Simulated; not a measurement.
`BCBF` + `OC(F)(F)F` → `FBOC(F)(F)F` + `BC` at 700 K and 1 bar (ligand exchange at a B–C bond).

Gas-phase electronic energies from the program, PBE0-D4/def2-TZVP geometries. CCSD(T)/CBS adds triple-zeta CCSD(T) − MP2 to the extrapolated MP2 energy (def2 sets, frozen cores). This one scheme is used for every species. One conformer a species, not always the lowest.

```json
{"species": "`BCBF`", "CCSD(T)/CBS energy (Eh)": "-190.47993", "H − E (kJ/mol)": "227.2", "S (J/(mol·K))": "398.6"}
{"species": "`OC(F)(F)F`", "CCSD(T)/CBS energy (Eh)": "-413.21409", "H − E (kJ/mol)": "127.1", "S (J/(mol·K))": "364.8"}
{"species": "`FBOC(F)(F)F`", "CCSD(T)/CBS energy (Eh)": "-537.90160", "H − E (kJ/mol)": "163.1", "S (J/(mol·K))": "444.4"}
{"species": "`BC`", "CCSD(T)/CBS energy (Eh)": "-65.83255", "H − E (kJ/mol)": "189.6", "S (J/(mol·K))": "311.0"}
```

H − E and S are ideal-gas, rigid-rotor, harmonic terms from PBE0-D4/def2-TZVP, for one conformer and one mirror image of each species. 1 Eh = 2625.50 kJ/mol, R = 8.31446 J/(mol·K).

Problem. By hand: ΔE, ΔH, ΔS and ΔG.

Solution. ΔE = (-537.90160) + (-65.83255) − (-190.47993) − (-413.21409) = -0.04013 Eh = -105.4 kJ/mol. Δ(H − E) = 163.1 + 189.6 − 227.2 − 127.1 = -1.6, so ΔH = -107.0 kJ/mol. ΔS = 444.4 + 311.0 − 398.6 − 364.8 = -8.0 J/(mol·K). ΔG = -107.0 − 700 × (-8.0)/1000 = -101.4 kJ/mol.

Problem. By hand: the equilibrium constant, and the temperature at which ΔG would vanish if ΔH and ΔS stayed fixed.

Solution. log₁₀ K = −ΔG/(RT ln 10) = 7.6. ΔG = 0 at ΔH/ΔS = 13375 K, far beyond where these terms or the molecules hold.

The number of gas molecules stays the same, so ΔS is small and ΔH decides. A doubt of 5 kJ/mol in ΔE shifts log₁₀ K by 0.4 here. Other conformers and mirror images would add mixing entropy, several J/(mol·K) or more a flexible species. These are equilibria of isolated gas molecules and say nothing of rates. Largest T1 diagnostic: 0.013 (customary marks: 0.02 for closed shells, 0.045 for open ones).

Wall-clock times of runs on species here (6 to 9 atoms): PBE0-D4/def2-TZVP relaxation (4 runs), 12 to 19 s each; PBE0-D4/def2-TZVP vibrational analysis (4 runs), 38 to 83 s each. They ran on 2 to 4 threads of Arm Neoverse V2 or Intel Xeon Platinum 8488C (where recorded). Some hosts were shared, so the times are rough. The program was a development build.
